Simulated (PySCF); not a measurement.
This PySCF input asks for the NMR shieldings of `[C@H](C)([GeH3])N[SiH3]`, C$_{2}$H$_{11}$GeNSi; the geometry comes from GFN2-xTB.

```python
import basis_set_exchange as bse
import numpy as np
from pyscf import gto, dft
from pyscf.prop import nmr

atoms = """
C    -1.155503   -1.567414    0.195747
C    -0.369888   -0.338392   -0.249575
Ge   -1.401977    1.334533    0.173931
N     0.949082   -0.346929    0.328806
Si    2.320878    0.351821   -0.425126
H    -1.313753   -1.545411    1.274120
H    -2.127110   -1.593980   -0.295145
H    -0.609161   -2.475795   -0.053207
H    -0.239133   -0.377360   -1.335538
H    -2.758432    1.366359   -0.466765
H    -0.686111    2.577377   -0.256401
H    -1.624992    1.469356    1.652429
H     0.914507   -0.375911    1.337586
H     2.377876   -0.249803   -1.759407
H     2.287925    1.817995   -0.577549
H     3.428192   -0.037500    0.444682
"""
names = dict.fromkeys(["C", "Ge", "N", "Si", "H"], "pcSseg-1")
basis = {el: gto.basis.parse(bse.get_basis(n, elements=[el], fmt="nwchem")) for el, n in names.items()}
mol = gto.M(atom=atoms, basis=basis, charge=0, verbose=0)
mf = dft.RKS(mol, xc="PBE0")
mf.grids.level = 2
mf.grids.alignment = dft.numint.BLKSIZE   # the property module wants whole blocks of grid points
mf.conv_tol = 1e-9
mf.kernel()

calc = nmr.RKS(mf)   # GIAO
C = mf.mo_coeff
Co = C[:, mf.mo_occ > 0]
resp = mf.gen_response(singlet=True, hermi=2)
def vind(x):   # induced exchange potential for any number of trial vectors
    d = np.einsum("pi,xij,qj->xpq", C, 2 * x.reshape(-1, C.shape[1], Co.shape[1]), Co, optimize=True)
    return np.einsum("xpq,pi,qj->xij", resp(d - d.transpose(0, 2, 1)), C, Co, optimize=True).ravel()
mo1, _ = nmr.rhf.solve_mo1(calc, with_cphf=vind)
sigma = calc.kernel(mo1)
for i, s in enumerate(sigma):   # ppm
    print("%2d %-2s %9.2f" % (i, mol.atom_pure_symbol(i), np.trace(s) / 3))
```

Task: Give the expected output.

Result: 
```
 0 C     159.09
 1 C     142.26
 2 Ge   1578.08
 3 N     228.73
 4 Si    407.20
 5 H      30.43
 6 H      30.23
 7 H      29.95
 8 H      28.76
 9 H      28.12
10 H      27.96
11 H      28.58
12 H      32.05
13 H      27.15
14 H      26.84
15 H      27.12
```

These numbers come from an equivalent density-fitted implementation of the same equations, which agrees with the script to about 0.01 ppm for H and up to a few tenths of a ppm for heavy atoms, so last digits may differ.

Relativistic effects, spin–orbit coupling among them, are left out; they matter for Ge and for the light atoms bonded to it.

Size and cost of the density-fitted run: 171 basis functions, 50 s wall time on 1 thread of an Arm Neoverse N1, shared host; peak memory 0.73 GiB.
